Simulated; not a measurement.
Neutral flerovium, 114 electrons, occupied as [Rn] 5f14 6d10 7s2 7p2 (a chosen configuration; the ground configuration is not known). Method: non-relativistic Kohn-Sham, PBE, spin-unpolarised, spherical densities, point nucleus; relativity is left out, which matters for an element this heavy; computed with a radial shooting solver on a logarithmic mesh with Libxc functionals.

Unscreened Slater integrals over Kohn-Sham orbitals (cm^-1).

integral    value
F0(7p,7p)   53842
F2(7p,7p)   28847
F0(7p,7s)   59661
G1(7p,7s)   38405
F0(7p,6d)   67649
F2(7p,6d)   19009
G1(7p,6d)  5908.8
G3(7p,6d)  5175.7
F0(7p,6p)   68834
F2(7p,6p)   14694
G0(7p,6p)  2045.5
G2(7p,6p)  2866.4
F0(7s,7s)   68353
F0(7s,6d)   82831
G2(7s,6d)   11919
F0(7s,6p)   85045
G1(7s,6p)  4889.3
F0(6d,6d)  133210
F2(6d,6d)   71605
F4(6d,6d)   48458
F0(6d,6p)  146240
F2(6d,6p)   76760
G1(6d,6p)   93978
G3(6d,6p)   59341
F0(6p,6p)  164980
F2(6p,6p)   90865

Derived for the open shells (J is the average intra-shell exchange parameter used in DFT+U). 7p: J = F2/5 = 5769 cm^-1.

Time and hardware: the calculation behind this took 0.2 s of wall time on one thread (processor not recorded).
